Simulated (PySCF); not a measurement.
Molecule: SMILES Fc1cncn1[SiH3], C3H5FN2Si.

Cartesian coordinates in Å; atom numbers follow the order of the lines, from 1:
```xyz
12

F    -0.241    1.863    0.102
C    -0.612    0.606   -0.054
C    -1.840    0.023   -0.179
N    -1.664   -1.331   -0.320
C    -0.379   -1.539   -0.280
N     0.346   -0.373   -0.115
Si    2.115   -0.174    0.001
H    -2.818    0.500   -0.174
H     0.115   -2.508   -0.364
H     2.654   -1.552   -0.140
H     2.463    0.411    1.323
H     2.586    0.709   -1.099
```

Spin–spin couplings on one PBE0-D3(BJ)/def2-SVP geometry, PySCF 2.14.0 with density-fitted response routines, gas phase, non-relativistic, equivalent pairs averaged (spin–dipole term only in couplings to heteroatoms); isotopes 19F, 13C, 29Si, 1H, 15N; functional B3LYP.

How do the couplings (Hz) change with the basis set? Times are CPU seconds on shared hosts with different chips, so compare them loosely. Far from the basis limit: pcJ-0, 6-31G*, def2-TZVP, cc-pVTZ.

Answers


```
basis set  functions  1J(F1,C2)  1J(Si7,H10)  1J(C5,H9)  1J(C3,H8)  1J(C2,C3)  1J(C2,N6)  1J(C3,N4)  core-s
    pcJ-0        110     -417.8       -239.0      204.3      186.8       70.8      -15.8       10.1      31
   6-31G*        112     -189.2       -204.3      212.0      194.5      106.2      -25.1       -5.1      16
    pcJ-1        243     -336.5       -245.3      225.3      205.5       94.2      -19.5        3.6      62
def2-TZVP        253     -369.9       -192.7      214.3      195.8       95.1      -19.0        5.1     110
  cc-pVTZ        284     -320.0       -180.0      201.9      186.6      107.3      -17.1        4.9      66
```

The Fermi-contact term samples the wavefunction at the nucleus, which is why sets with added tight s functions (names with J) are made for couplings.

Hardware for the timed runs behind this: one thread of Arm Neoverse N1 or Arm Neoverse V2. The machines were shared with other jobs.
